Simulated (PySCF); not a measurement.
Bonds (- single, = double, # triple, : aromatic): C1-C2, C2=C3, C3-F4, C3-C5, C5-C6, C6-C7, C7-C8, C8-C2, C7-C5. C1 carries H9, H10, H11; C5 carries H12; C6 carries H13, H14; C7 carries H15; C8 carries H16, H17. Stereochemistry as in CC1=C(F)[C@@H]2C[C@@H]2C1. H13 is cis to C3 on the ring; H17 is cis to C6 on the ring; H14 is trans to C3 on the ring; H16 is trans to C6 on the ring.

[PySCF 2.14: PBE0/pcSseg-1 with gauge-including orbitals; structure optimised with GFN2-xTB; rapidly exchanging positions averaged; no solvent model; a single conformation; non-relativistic]

References, each an isolated molecule treated in the same way: 13C (186.93 ppm) and 1H (31.72 ppm) against TMS; 19F (170.95 ppm) against CFCl3.

```json
{"atoms": "C5", "nucleus": "13C", "count": "1", "Hirshfeld charge": "-0.06", "δ (ppm)": "24.7"}
{"atoms": "C6", "nucleus": "13C", "count": "1", "Hirshfeld charge": "-0.09", "δ (ppm)": "19.3"}
{"atoms": "H12", "nucleus": "1H", "count": "1", "Hirshfeld charge": "0.05", "δ (ppm)": "1.84"}
{"atoms": "C2", "nucleus": "13C", "count": "1", "Hirshfeld charge": "-0.02", "δ (ppm)": "114.5"}
{"atoms": "H15", "nucleus": "1H", "count": "1", "Hirshfeld charge": "0.05", "δ (ppm)": "?"}
{"atoms": "C8", "nucleus": "13C", "count": "1", "Hirshfeld charge": "-0.07", "δ (ppm)": "39.5"}
{"atoms": "H17", "nucleus": "1H", "count": "1", "Hirshfeld charge": "0.04", "δ (ppm)": "?"}
{"atoms": "H9/H10/H11", "nucleus": "1H", "count": "3", "Hirshfeld charge": "0.04", "δ (ppm)": "?"}
{"atoms": "H14", "nucleus": "1H", "count": "1", "Hirshfeld charge": "0.05", "δ (ppm)": "?"}
{"atoms": "H13", "nucleus": "1H", "count": "1", "Hirshfeld charge": "0.04", "δ (ppm)": "0.04"}
{"atoms": "C1", "nucleus": "13C", "count": "1", "Hirshfeld charge": "-0.12", "δ (ppm)": "13.3"}
{"atoms": "H16", "nucleus": "1H", "count": "1", "Hirshfeld charge": "0.04", "δ (ppm)": "2.55"}
{"atoms": "C3", "nucleus": "13C", "count": "1", "Hirshfeld charge": "0.07", "δ (ppm)": "171.5"}
{"atoms": "C7", "nucleus": "13C", "count": "1", "Hirshfeld charge": "-0.03", "δ (ppm)": "14.9"}
{"atoms": "F4", "nucleus": "19F", "count": "1", "Hirshfeld charge": "-0.09", "δ (ppm)": "?"}
```

Complete the table.

Results:


- H17: 2.20 ppm, hydrogen on an allylic sp3 CH2; allylic position
- H9/H10/H11: 1.65 ppm, hydrogen on an allylic methyl carbon; allylic position
- H15: 1.59 ppm, hydrogen on a three-membered-ring carbon; cyclopropane-type protons are shielded by the ring
- H14: 0.83 ppm, hydrogen on a three-membered-ring carbon; cyclopropane-type protons are shielded by the ring
- F4: -133.3 ppm, vinylic fluorine

Shifts are as computed. Against solution values, carbons near 30 ppm lie about +3 ppm off and those near 130 ppm about +5 ppm. Of 1211 compounds with measured shifts, 218 miss one by over three times the rms of a fit or turn the order of signals round; such compounds aren't used in these exercises. Unscaled 19F shifts against computed CFCl3 carry errors that often reach 10 to 50 ppm.

The PBE0/pcSseg-1 NMR shielding run behind this (17 atoms in its input) took 24 s of wall time on one thread of Arm Neoverse V1, with a peak memory of 0.87 GiB. The host was shared with other jobs, which can slow a run.
